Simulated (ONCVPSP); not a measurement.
Building the ONCV potential for rhodium (PBEsol, scalar-relativistic).

Rh, optimised norm-conserving Vanderbilt (ONCV), made with ONCVPSP 4.0.1 (PBEsol, scalar-relativistic). Core [Kr], reference 4d8 5s1. Waves: 5s: rc 2.80 bohr, ncon 4, nbas 9, qcut 1.8 1/bohr, 2 projectors, debl 2.1 Ha; p scattering state at 0.26 Ha: rc 2.45 bohr, ncon 4, nbas 7, qcut 2.9 1/bohr, 2 projectors, debl 3.7 Ha; 4d: rc 1.80 bohr, ncon 4, nbas 9, qcut 8.5 1/bohr, 1 projector. Local part: polynomial inside 1.55 bohr (lpopt 5, dvloc0 0 Ha). Core correction: Teter function, fcfact 3.25, rcfact 1.15.

All-electron outer shells of the reference configuration (PBEsol, scalar-relativistic, ld1.x):

```tsv
shell	level (eV)	outermost node (bohr)	outermost maximum (bohr)
4p	-50.38	0.47	0.94
4d	-5.95	0.46	1.15
5s	-4.33	1.19	2.63
```

(1) Estimate the cutoffs (Ha) at which the residual kinetic energy of the hardest occupied pseudo-wave falls to 1 and 0.1 mHa per electron.

(2) What does a ghost test show?

Answers

(1) 25 Ha and 29 Ha.

(2) Ghosts flagged at negative energy: s at -0.45 eV; GHOST(+) flagged for p at 92.9 eV. A true bound ghost makes a file unfit for plane-wave use.

Its largest configuration-test error is +0.9 meV (4d8 5s0). 2 of 4 tests not solved or not reliable.

The ONCVPSP run behind this took 3.9 s of wall time on one thread (processor not recorded).
